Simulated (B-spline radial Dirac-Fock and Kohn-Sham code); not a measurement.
# Characteristic X-ray lines: Cf³⁰⁺

System: Cf³⁰⁺ in the configuration [Xe] 4f14.

Method: relaxed Dirac-Fock hole states (ΔSCF) with Breit and QED corrections and a finite nucleus. Computed with a radial finite-basis atomic code. A line energy is the difference of two single-hole energies; the list is a selection of electric-dipole transitions between resolved j subshells. Correlation energy is missing from these numbers.

| line | energy (eV) | wavelength (Å) |
| --- | --- | --- |
| K-O3 | 134825.9 | 0.091959 |
| K-O2 | 134722.5 | 0.092029 |
| Kβ2' (K-N3) | 133691.1 | 0.092739 |
| Kβ2'' (K-N2) | 133351.9 | 0.092975 |
| Kβ1 (K-M3) | 129828.5 | 0.095498 |
| Kβ3 (K-M2) | 128596.5 | 0.096413 |
| Kα1 (K-L3) | 115031.1 | 0.10778 |
| Kα2 (K-L2) | 109827.8 | 0.11289 |
| Lγ4 (L1-O3) | 25908.9 | 0.47854 |
| L1-O2 | 25805.5 | 0.48046 |
| L2-O1 | 24805.9 | 0.49982 |
| Lγ3 (L1-N3) | 24774.0 | 0.50046 |
| Lγ2 (L1-N2) | 24434.9 | 0.50741 |
| Lγ1 (L2-N4) | 24164.8 | 0.51308 |
| Lγ5 (L2-N1) | 23333.2 | 0.53136 |
| Lβ3 (L1-M3) | 20911.4 | 0.59290 |
| Lβ1 (L2-M4) | 20637.5 | 0.60077 |
| Lβ4 (L1-M2) | 19679.5 | 0.63002 |
| Lβ7 (L3-O1) | 19602.5 | 0.63249 |
| Lβ2 (L3-N5) | 19023.0 | 0.65176 |
| Lβ15 (L3-N4) | 18961.5 | 0.65387 |
| Lη (L2-M1) | 18356.1 | 0.67544 |
| Lβ6 (L3-N1) | 18129.8 | 0.68387 |
| Lα1 (L3-M5) | 15671.9 | 0.79113 |
| Lα2 (L3-M4) | 15434.1 | 0.80331 |
| Lℓ (L3-M1) | 13152.8 | 0.94265 |
| M1-O3 | 6642.0 | 1.8667 |
| M1-O2 | 6538.6 | 1.8962 |
| M2-O1 | 6037.1 | 2.0537 |
| M1-N3 | 5507.1 | 2.2513 |
